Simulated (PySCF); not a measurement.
Sc(OH)3 (H3O3Sc), SMILES [OH][Sc]([OH])[OH]. Heavy atoms are numbered as in [Sc:1]([OH:2])([OH:4])[OH:6]. Hydrogens are named by the atom that carries them.

Geometry: B3LYP-D3(BJ)/def2-SVP. Other conformers were not sampled.

All values below come from CAM-B3LYP/def2-TZVPD (PySCF).

Mulliken values depend strongly on the basis, most of all with diffuse functions as here. Atomic charges (e), one atom of each kind:

```
atom     Mulliken    IAO  meta-Löwdin
-------  --------  -----  -----------
Sc1          1.79   1.44          ___
O2 (OH)     -0.84  -0.84          ___
H on O2      0.25   0.36          ___
```

Fill in the missing entries. (Estimate from the structure and the level; the computed values follow.)


- Sc1, meta-Löwdin: 1.45
- O2 (OH), meta-Löwdin: -0.82
- H on O2, meta-Löwdin: 0.34
